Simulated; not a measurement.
`CCCCCCCCCCCC` + H₂S → `CCCS` + `CCCCCCCCC`  (substitution at a C–C bond)

Isolated molecules relaxed with PBE0-D4/def2-TZVP; ΔE leaves out vibrations. CCSD(T)/CBS adds triple-zeta CCSD(T) − MP2 to the extrapolated MP2 energy (def2 sets, frozen cores). This one scheme is used for every species. DFT in def2-TZVPP. B3LYP here is the variant with VWN-RPA as its local correlation; programs differ in this. Each species was taken in one conformer, which may not be the lowest.

| level | ΔE (kJ/mol) | difference from CCSD(T)/CBS |
| --- | --- | --- |
| r2SCAN-D4 | 8.9 | -4.5 |
| PBE0-D4 | 9.8 | -3.6 |
| B3LYP-D4 | 8.8 | -4.6 |
| ωB97X-V | 12.7 | -0.7 |
| ωB97M-V | 12.9 | -0.5 |
| B2PLYP | 3.9 | -9.5 |
| PBE | -1.2 | -14.6 |
| r2SCAN | 4.0 | -9.4 |
| PBE0 | 1.6 | -11.8 |
| B3LYP | -2.3 | -15.7 |
| HF/def2-TZVPP | 0.2 | -13.2 |
| MP2/def2-TZVPP | 14.3 | 0.9 |
| CCSD(T)/def2-TZVPP | 16.1 | 2.7 |
| HF/CBS(def2) | 0.3 | -13.1 |
| MP2/CBS(def2) | 11.6 | -1.8 |
| CCSD/CBS(def2) | 12.5 | -0.9 |
| CCSD(T)/CBS | 13.4 | 0 |

Largest T1 diagnostic among the species: 0.009.

The D4 term adds +11.1 kJ/mol with B3LYP and +8.2 kJ/mol with PBE0; it sums over pairs of atoms, weighted by their polarisabilities, and B3LYP, whose exchange is more repulsive, gets the larger term. In def2-TZVPP, CCSD(T) changes the Hartree–Fock value by +15.8 kJ/mol (the triples alone add +0.9 kJ/mol) and MP2 changes it by +14.0 kJ/mol.

CCSD(T)/CBS has its own doubt, a few kJ/mol and more with outer-core shells, so smaller differences from it don't rank the levels.

Wall times of runs on species here (3 to 38 atoms): PBE0-D4/def2-TZVPP single point (4 runs), 0.25 to 13 s each on 2 to 11 threads, plus one NVIDIA H100 GPU for 2 of the runs; CCSD(T)/def2-TZVPP single point (4 runs), 0.3 s to 6.1 min each on 2 to 11 threads, plus one NVIDIA H100 GPU for 2 of the runs. They ran on AMD EPYC 7R13 or Intel Xeon Platinum 8488C (where recorded). Some hosts and some GPUs were shared, and the program was a development build.
